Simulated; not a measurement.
Reactions of C₂H₈SSi, SMILES `CC([SiH3])S`.

Computed with an electronic-structure code on PBE0-D4/def2-TZVP structures; ΔE is electronic, products minus reactants. CCSD(T)/CBS is the MP2 limit (def2-TZVPP, def2-QZVPP) plus CCSD(T) − MP2 in def2-TZVPP, frozen cores. This one scheme is used for every species. Functionals use def2-TZVPP. Elements past krypton have def2 core potentials. For Ga, Sn outer-core shells are correlated without core-valence functions, which leaves a few kJ/mol of doubt a bond. Scalar relativity is left out up to krypton. One conformer a species, not always the lowest.

```tsv
reaction	CCSD(T)/CBS(def2) (kJ/mol)
`CC([SiH3])S` + `[OH][SnH]([OH])[Cl]` → `C[O][SnH]([OH])[Cl]` + `[SiH3]CS`	61
`CC([SiH3])S` + `N[SiH3]` → `CC(S)N[SiH3]` + SiH₄	48
`CC([SiH3])S` → `C[SiH2]CS`	?
`CC([SiH3])S` + `C[O][Al]([NH2])[SH]` → `[NH2][Al]([SH])[O][SiH3]` + `CC(C)S`	?
`CC([SiH3])S` + `CB(C)O` → `CB(C)O[SiH3]` + `CCS`	-89
`CC([SiH3])S` → `CCS[SiH3]`	-62
`CC([SiH3])S` + H–F → `CC(F)[SiH3]` + H₂S	51
`CC([SiH3])S` + `[CH2]1[CH2][GaH]1` → `[SiH3][CH]1[CH2][GaH]1` + `CCS`	-67
`CC([SiH3])S` + NH₃ → `CC(N)S` + SiH₄	62
`CC([SiH3])S` + `C[SiH2][SnH3]` → `[SiH3][SnH3]` + `C[SiH2]C(C)S`	?
```

Fill in the missing values. (An estimate is asked.)

The calculation gave: `CC([SiH3])S` → `C[SiH2]CS`: -43.3 kJ/mol; `CC([SiH3])S` + `C[O][Al]([NH2])[SH]` → `[NH2][Al]([SH])[O][SiH3]` + `CC(C)S`: -188.6 kJ/mol; `CC([SiH3])S` + `C[SiH2][SnH3]` → `[SiH3][SnH3]` + `C[SiH2]C(C)S`: -3.2 kJ/mol.

Largest T1 diagnostic: 0.017, for `[SiH3][CH]1[CH2][GaH]1`.

Wall times of runs on species here (2 to 15 atoms): PBE0-D4/def2-TZVPP single point (25 runs), 0.15 to 7.5 s each on 2 to 4 threads, plus one NVIDIA H100 GPU for one of the runs; PBE0-D4/def2-TZVP vibrational analysis (21 runs), 1.2 s to 6.6 min each on 2 to 4 threads. They ran on various AMD EPYC, Arm Neoverse and Intel Xeon processors (where recorded). Some hosts and some GPUs were shared, so the times are rough. The program was a development build.
